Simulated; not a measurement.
Computed with an electronic-structure code on PBE0-D4/def2-TZVP structures; ΔE is electronic, products minus reactants. CCSD(T)/CBS is the MP2 limit (def2-TZVPP, def2-QZVPP) plus CCSD(T) − MP2 in def2-TZVPP, frozen cores. Each species was taken in one conformer, which may not be the lowest.

Reaction (redistribution): `[AlH2][CH]1O[SiH2]1` + `CNBN` → `CN[BH][AlH2]` + `NC1O[SiH2]1`

`[AlH2][CH]1O[SiH2]1`:

Cartesian coordinates in Å:
```
Al 1.525 -0.789 -0.384
C -0.385 -0.481 -0.404
O -0.914 0.760 -1.056
Si -1.064 0.896 0.584
H 2.507 0.413 -0.705
H 2.050 -2.217 0.072
H -1.091 -1.310 -0.508
H -0.197 1.888 1.256
H -2.431 0.839 1.144
```

`CNBN`:

Z-matrix (Å, degrees):
```
C
N 1 1.440
H 1 1.096 2 112.2
H 1 1.096 2 112.2 3 121.6
H 1 1.091 2 109.0 3 -119.2
B 2 1.407 1 125.7 3 119.2
H 2 1.008 1 114.2 3 -60.8
N 6 1.411 2 123.0 1 -180.0
H 6 1.201 2 118.5 1 0.0
H 8 1.005 6 124.6 2 -0.0
H 8 1.002 6 121.8 2 -180.0
```

`CN[BH][AlH2]`:

Cartesian coordinates in Å:
```
C -0.881 -0.024 1.738
N -0.486 0.085 0.350
B 0.762 -0.191 -0.192
Al 1.024 0.072 -2.294
H -1.214 0.940 2.134
H -0.027 -0.364 2.323
H -1.698 -0.742 1.864
H -1.234 0.400 -0.251
H 1.601 -0.561 0.589
H -0.225 0.574 -3.165
H 2.377 -0.189 -3.097
```

`NC1O[SiH2]1`:

Cartesian coordinates in Å:
```
N -0.232 -0.249 1.508
C -0.457 -0.398 0.135
O 0.706 -0.847 -0.726
Si 0.198 0.659 -1.182
H -0.064 -1.133 1.973
H 0.512 0.396 1.733
H -1.310 -1.041 -0.071
H -0.442 0.814 -2.509
H 1.090 1.799 -0.861
```

| species | CCSD(T)/def2-TZVPP energy (Eh) |
| --- | --- |
| `[AlH2][CH]1O[SiH2]1` | -647.17812 |
| `CNBN` | -176.44677 |
| `CN[BH][AlH2]` | -363.68955 |
| `NC1O[SiH2]1` | -459.87277 |

(1) Work out ΔE.

Largest T1 diagnostic among the species: 0.014.

Results:

(1) ΔE = (-363.68955) + (-459.87277) − (-647.17812) − (-176.44677) = 0.06257 Eh = +1.70 eV. CCSD(T)/CBS gives +1.74 eV.

From PBE to PBE0 (25 % exact exchange), in def2-TZVPP and without D4, ΔE moves by +0.07 eV. Leaving LDA and LC-ωPBE aside and taking each functional with its dispersion term where it has one, the values, not all of them listed here, spread over 0.25 eV, from revPBE-D4 to BHLYP-D4. LDA lies +0.04 eV from PBE without D4. At CCSD(T), def2-SVP lies −0.13 eV from the extrapolated value and def2-TZVPP −0.03 eV.

Wall-clock times of runs on species here (9 to 11 atoms): revPBE-D4/def2-TZVPP single point (4 runs), 2.2 to 2.8 s each; PBE-D4/def2-TZVPP single point (4 runs), 2.8 to 3.5 s each; CCSD(T)/def2-SVP single point (4 runs), 3 to 4.6 s each; BHLYP-D4/def2-TZVPP single point (4 runs), 3.2 to 4.1 s each; PBE0-D4/def2-TZVP relaxation (4 runs), 24 to 44 s each; PBE0-D4/def2-TZVP vibrational analysis (4 runs), 2 to 3.1 min each. They ran on 2 threads of Arm Neoverse V1. The hosts were shared, so the times are rough. The program was a development build.
